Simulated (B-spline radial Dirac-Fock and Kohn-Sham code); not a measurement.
# Electron momentum distribution of Cf⁵⁷⁺: Compton profiles

System: californium as Cf⁵⁷⁺, configuration 1s2 2s2 2p6 3s2 3p6 3d10 4s2 4p6 4d5.

The computed values come from a B-spline atomic structure program: the impulse approximation on relativistic Hartree-Fock (Dirac-Fock) wave functions, averaged over the configuration. pz is in atomic units of momentum; subshell profiles are per electron, for a selection of subshells; open shells are spread over both j values by their weights.

```tsv
pz	J total	J 2p1/2	J 4s1/2	J 4p1/2	J 4d5/2
0	1.444	0.0115	0.0909	0.0576	0.0464
0.6	1.440	0.0115	0.0894	0.0576	0.0464
0.8	1.438	0.0115	0.0882	0.0576	0.0464
1	1.434	0.0115	0.0867	0.0576	0.0464
1.2	1.429	0.0115	0.0848	0.0576	0.0464
1.4	1.424	0.0115	0.0828	0.0575	0.0464
1.6	1.418	0.0115	0.0804	0.0574	0.0464
1.8	1.410	0.0115	0.0778	0.0573	0.0464
2	1.402	0.0115	0.0751	0.0571	0.0464
2.5	1.378	0.0115	0.0675	0.0565	0.0463
3	1.349	0.0115	0.0593	0.0554	0.0462
4	1.274	0.0115	0.0431	0.0517	0.0456
5	1.182	0.0115	0.0295	0.0458	0.0441
7	0.9723	0.0115	0.0147	0.0299	0.0369
10	0.6995	0.0114	0.0119	0.0110	0.0197
15	0.4435	0.0110	0.00654	0.00528	0.00411
20	0.2929	0.0103	0.00181	0.00406	0.00288
30	0.1321	0.00792	0.00118	0.000638	0.00161
40	0.06686	0.00537	0.000454	0.000315	0.000486
60	0.02277	0.00208	4.67e-05	0.000210	4.18e-05
100	0.005623	0.000338	3.15e-05	3.63e-05	< 1e-6
```

J(0) = 1.444. The 4p3/2 subshell gives the largest part, 17 %.

Mean momentum ⟨p⟩ by subshell (a.u.): 1s1/2 127, 2s1/2 44.9, 2p1/2 57.9, 2p3/2 44.6, 3s1/2 22.3, 3p1/2 26.4, 3p3/2 22.6, 3d3/2 27.0, 3d5/2 25.8, 4s1/2 13.4, 4p1/2 15.0, 4p3/2 13.6, 4d3/2 15.4, 4d5/2 14.9.
